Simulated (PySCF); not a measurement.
The numbers below are computed, except where a source is named.
**CH7Ge2O2**

The system: CH7Ge2O2, a small molecule (built as: C site whose three back bonds go to OGeH3, OGeH3, H); neutral, doublet. The structure, one conformer, was relaxed in the gas phase by PBE0-D3(BJ)/def2-SVP. No frequency run checks that it is a minimum.

SMILES: [GeH3][O][CH][O][GeH3]

```tsv
atom	x (Å)	y (Å)	z (Å)
C1	0.052	1.052	-0.565
O2	1.391	0.989	-0.520
Ge3	2.177	-0.462	0.224
O4	-0.563	-0.164	-0.456
Ge5	-2.207	-0.206	0.286
H6	-0.329	1.724	-1.355
H7	1.997	-1.695	-0.672
H8	1.605	-0.689	1.634
H9	3.646	-0.021	0.277
H10	-2.090	0.239	1.752
H11	-2.631	-1.672	0.142
H12	-3.120	0.737	-0.517
```

EPR values by unrestricted B3LYP, IGLO-III on C O, def2-TZVP-core on Ge, pcH-1 on H (-core: s and p functions uncontracted, three tight s functions added).

Problem. Predict g and the largest hyperfine couplings. Where does the spin sit?

Solution. g = 2.0021, 2.0026, 2.0038. The spin sits on C1 (86 %, bonded to 2 O + 1 H) by Mulliken populations.
```json
{"atom": "C1", "isotope": "13C", "isotropic (MHz)": "248.5", "dipolar, principal values (MHz)": "-67.8, -66.9, 134.7"}
{"atom": "H6", "isotope": "1H", "isotropic (MHz)": "56.8", "dipolar, principal values (MHz)": "-28.3, -4.5, 32.8"}
{"atom": "O2", "isotope": "17O", "isotropic (MHz)": "-22.3", "dipolar, principal values (MHz)": "-49.6, 23.8, 25.8"}
{"atom": "O4", "isotope": "17O", "isotropic (MHz)": "-7.2", "dipolar, principal values (MHz)": "-42.5, 20.6, 21.9"}
{"atom": "Ge5", "isotope": "73Ge", "isotropic (MHz)": "-12.7", "dipolar, principal values (MHz)": "-0.8, 0.2, 0.7"}
{"atom": "H7", "isotope": "1H", "isotropic (MHz)": "9.7", "dipolar, principal values (MHz)": "-1.8, -1.6, 3.4"}
```

Problem. How do the isotropic couplings move with BHandHLYP?

Solution. C1 248.5 to 290.6 MHz, H6 56.8 to 48.9 MHz, O2 -22.3 to -30.6 MHz, O4 -7.2 to -12.3 MHz.

Hyperfine couplings lack scalar relativity, which matters from Cu on.

Timing: of two timed runs behind this (inputs of 12 atoms), the shorter needed 4.7 min of wall time and the longer 5.3 min, on one thread of Arm Neoverse V2. The hosts were shared with other jobs.
